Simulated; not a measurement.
All-electron atom: Bi I in [Xe] 4f14 5d9.75 6s2 6p3.25 (fractional occupations, a model configuration). Calculated with a radial shooting solver on a logarithmic mesh with Libxc functionals: scalar-relativistic Kohn-Sham, r2SCAN, spin-polarised, spherical densities, finite nucleus; open shells are filled with parallel spins first (spin-orbit coupling, left out, can overturn this in heavy ions); meta-GGA in the generalised Kohn-Sham scheme; Fermi nuclear charge, rms radius 5.5211 fm.

Normalised radial functions P(r) = r R(r), r in bohr:

| r | 5p down |
|---|---|
| 0.003332 | 0.0219 |
| 0.003879 | 0.0279 |
| 0.004552 | 0.0359 |
| 0.005299 | 0.0454 |
| 0.006169 | 0.0573 |
| 0.007239 | 0.0727 |
| 0.008428 | 0.0905 |
| 0.00989 | 0.1131 |
| 0.01151 | 0.1384 |
| 0.0134 | 0.1673 |
| 0.01573 | 0.2011 |
| 0.01831 | 0.2351 |
| 0.02132 | 0.2689 |
| 0.02502 | 0.3005 |
| 0.02912 | 0.3219 |
| 0.0339 | 0.3286 |
| 0.03979 | 0.3122 |
| 0.04632 | 0.2672 |
| 0.05436 | 0.1833 |
| 0.06328 | 0.0684 |
| 0.07367 | -0.0737 |
| 0.08645 | -0.2343 |
| 0.1006 | -0.3688 |
| 0.1172 | -0.4505 |
| 0.1375 | -0.4418 |
| 0.1601 | -0.3213 |
| 0.1878 | -0.0829 |
| 0.2187 | 0.2063 |
| 0.2546 | 0.4810 |
| 0.2987 | 0.6563 |
| 0.3478 | 0.6387 |
| 0.4049 | 0.4166 |
| 0.4751 | 0.0059 |
| 0.5531 | -0.4556 |
| 0.6439 | -0.8710 |
| 0.7556 | -1.1512 |
| 0.8797 | -1.2198 |
| 1.032 | -1.1014 |
| 1.202 | -0.8734 |
| 1.399 | -0.6112 |
| 1.642 | -0.3666 |
| 1.911 | -0.1973 |
| 2.225 | -0.0923 |
| 2.611 | -0.0350 |
| 3.04 | -0.0117 |
| 3.539 | -0.0032 |
| 4.153 | -0.0006 |
| 4.835 | -0.0001 |
| 5.673 | 0.0000 |
| 6.605 | 0.0000 |
| 7.689 | 0.0000 |
| 9.023 | 0.0000 |
| 10.5 | 0.0000 |

5p down: eigenvalue -99.206 eV, 3 radial nodes at r = 0.0683, 0.197, 0.476 bohr, <r> = 0.948 bohr, 90 % of the charge inside 1.36 bohr.

Time and hardware: the run behind this took 0.26 s (wall time) on one thread (processor not recorded).
